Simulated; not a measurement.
Program: an electronic-structure code. Geometries: PBE0-D4/def2-TZVP. ΔE: electronic, gas phase. CCSD(T)/CBS adds triple-zeta CCSD(T) − MP2 to the extrapolated MP2 energy (def2 sets, frozen cores). This one scheme is used for every species. Functionals use def2-TZVPP. Each species was taken in one conformer, which may not be the lowest.

`N#C[SiH2]Cl` + `C[SiH2]F` → `C[SiH](F)[SiH2]Cl` + `C#N`  (formal exchange of groups at the Si–C bond)

Q: Is it downhill or uphill in electronic energy at CCSD(T)/CBS, and by how much? (An estimate is asked.)

A: Computed: Uphill: ΔE = +10.1 kcal/mol.

Q: What do these levels give: PBE-D4, BLYP-D4, PBE0-D4, r2SCAN0-D4, CAM-B3LYP-D4, PBE, RPA@PBE/def2-TZVPP, HF/def2-SVP, CCSD/def2-SVP, CCSD(T)/def2-SVP, SCS-MP2/def2-TZVPP, HF/def2-QZVPP? (Best estimate.)

A: The calculation gave: PBE-D4 6.5, BLYP-D4 8.7, PBE0-D4 7.4, r2SCAN0-D4 9.6, CAM-B3LYP-D4 10.4, PBE 7.6, RPA@PBE/def2-TZVPP 11.3, HF/def2-SVP 13.3, CCSD/def2-SVP 11.1, CCSD(T)/def2-SVP 11.0, SCS-MP2/def2-TZVPP 13.1, HF/def2-QZVPP 14.1 kcal/mol.

Q: What do rigid-rotor, harmonic-oscillator terms from PBE0-D4/def2-TZVP frequencies (298.15 K, 1 bar) make of the CCSD(T)/CBS value? (Best estimate.)

A: The calculation gave: ΔZPE = +0.3 kcal/mol, ΔH = +11.1 kcal/mol, ΔS = -9 J/(mol·K), ΔG = +11.7 kcal/mol. Modes under 50 cm⁻¹ make the entropy rough.

Largest T1 diagnostic among the species: 0.014.

In def2-TZVPP, CCSD(T) changes the Hartree–Fock value by −3.2 kcal/mol (the triples alone add −0.3 kcal/mol) and MP2 changes it by −1.4 kcal/mol. From BLYP to BHLYP (50 % exact exchange), in def2-TZVPP and without D4, ΔE moves by +1.5 kcal/mol.

Wall-clock times of runs on species here (3 to 11 atoms): BLYP-D4/def2-TZVPP single point (4 runs), 0.3 to 1.9 s each on 2 to 4 threads; CAM-B3LYP-D4/def2-TZVPP single point (4 runs), 0.4 to 3.7 s each on 2 to 4 threads; CCSD(T)/def2-QZVPP single point, 3.6 s on 2 threads; PBE0-D4/def2-TZVP vibrational analysis (4 runs), 3.6 s to 2.2 min each on 2 to 4 threads. They ran on AMD EPYC 7R13 or Intel Xeon at 2.8 GHz (where recorded). Some hosts were shared, so the times are rough. The program was a development build.
